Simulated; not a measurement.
Species: neutral mendelevium. Configuration: [Rn] 5f13 7s2. All-electron calculation, scalar-relativistic Kohn-Sham, BLYP, spin-polarised, spherical densities, point nucleus; open shells are filled with parallel spins first (spin-orbit coupling, left out, can overturn this in heavy ions). Program: a radial shooting solver on a logarithmic mesh with Libxc functionals.

Radial electron density D(r) = 4 pi r^2 rho(r):

r (bohr),D(r) (e/bohr),spin D(r)
0.0008021,29.07,-8.40e-07
0.0009413,35.04,-0.00000100
0.001114,42.39,-0.00000120
0.001307,50.52,-0.00000142
0.001533,59.78,-0.00000165
0.0018,70.15,-0.00000191
0.002112,81.53,-0.00000217
0.002478,93.69,-0.00000243
0.002908,106.3,-0.00000267
0.003413,118.7,-0.00000287
0.004005,130.2,-0.00000302
0.004738,140.5,-0.00000309
0.00556,147.4,-0.00000310
0.006524,150.9,-0.00000310
0.007656,150.5,-0.00000326
0.008985,146.5,-0.00000391
0.01054,140.1,-0.00000568
0.01237,133.7,-0.00000974
0.01452,130.3,-0.0000181
0.01704,133.2,-0.0000341
0.02016,145.0,-0.0000645
0.02365,163.5,-0.000112
0.02776,184.5,-0.000178
0.03257,200.4,-0.000237
0.03823,204.1,-0.000192
0.04486,193.7,0.000250
0.05264,175.6,0.00180
0.06178,162.7,0.00600
0.0725,166.1,0.0157
0.08576,184.9,0.0367
0.1006,199.6,0.0726
0.1181,192.6,0.128
0.1386,163.8,0.200
0.1626,135.7,0.272
0.1909,130.6,0.315
0.224,144.4,0.292
0.2628,149.2,0.195
0.3084,126.8,0.0651
0.3649,87.42,-0.00450
0.4282,61.03,0.0923
0.5025,53.73,0.371
0.5897,53.63,0.741
0.692,48.81,1.04
0.812,38.87,1.14
0.9529,28.92,1.04
1.118,21.41,0.812
1.312,15.66,0.548
1.552,10.52,0.311
1.822,6.518,0.158
2.138,3.712,0.0699
2.509,2.080,0.0275
2.944,1.260,0.00949
3.455,0.8450,0.00215
4.054,0.5761,-0.000794
4.758,0.3599,-0.00165
5.583,0.1928,-0.00144
6.605,0.08118,-0.000849
7.751,0.02823,-0.000380
9.096,0.007621,-0.000128
10.67,0.001548,-0.0000320
12.53,0.0002275,-0.00000573

D(r) has 5 maxima, at r = 0.00696, 0.0367, 0.105, 0.251, 0.562 bohr, and minima at 0.0148, 0.0648, 0.182, 0.519 bohr, inside which lie 1.81, 10.66, 30.34, 63.83 electrons.

Cost: the run behind this took 0.55 s (wall time) on one thread of Arm Neoverse N1. The host was shared, so the time is rough.
